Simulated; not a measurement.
One change: `F/C(Br)=C\[SiH3]` becomes `C=C(F)Br`.

PBE0-D4/def2-TZVP geometries, multiplicity 1.

Scalar relativity is left out up to krypton.

```tsv
property	`F/C(Br)=C\[SiH3]`
size of the dipole moment (PBE/def2-TZVPP) / D	0.88
HOMO energy (B3LYP/def2-TZVPP) / eV	-7.42
HOMO energy (PBE/def2-TZVPP) / eV	-6.47
HOMO–LUMO gap (PBE0/def2-TZVPP) / eV	6.80
HOMO–LUMO gap (ωB97M-V/def2-TZVPP) / eV	11.01
size of the dipole moment (ωB97M-V/def2-TZVPP) / D	1.01
```

(1) What does the change do to each property? (Estimate.)

Answers

(1) The program gave:
```
                                          property  `C=C(F)Br`  shift
    size of the dipole moment (PBE/def2-TZVPP) / D        1.10   0.22
               HOMO energy (B3LYP/def2-TZVPP) / eV       -7.36   0.06
                 HOMO energy (PBE/def2-TZVPP) / eV       -6.38   0.09
              HOMO–LUMO gap (PBE0/def2-TZVPP) / eV        7.42   0.62
           HOMO–LUMO gap (ωB97M-V/def2-TZVPP) / eV       11.78   0.77
size of the dipole moment (ωB97M-V/def2-TZVPP) / D        1.25   0.24
```

With PBE0 the HOMO rises by 0.06 eV and the LUMO rises by 0.68 eV, so the gap widens by about 0.62 eV. PBE moves the HOMO by 0.09 eV and ωB97M-V by 0.02 eV. Dipoles are sizes alone; their direction can turn.

B3LYP here is the variant with VWN-RPA as its local correlation; programs differ in this.

Spin–orbit coupling is left out; it splits and shifts lone-pair levels of the heavy atoms by tenths of an eV.

Positive LUMOs are unbound, so they and the gaps depend on the basis.

Wall-clock times of runs on species here (6 to 9 atoms): PBE0-D4/def2-TZVPP single point (2 runs), 2.3 to 4.6 s each on 2 to 4 threads; B97M-V/def2-TZVPP single point (2 runs), 9.5 to 13 s each on 2 to 4 threads; PBE0-D4/def2-TZVP relaxation (2 runs), 22 to 34 s each on 2 to 4 threads; PBE0-D4/def2-TZVP vibrational analysis, 2.6 min on 4 threads. The processor was Intel Xeon Platinum 8488C (where recorded). Some hosts were shared with other jobs. The program was a development build.
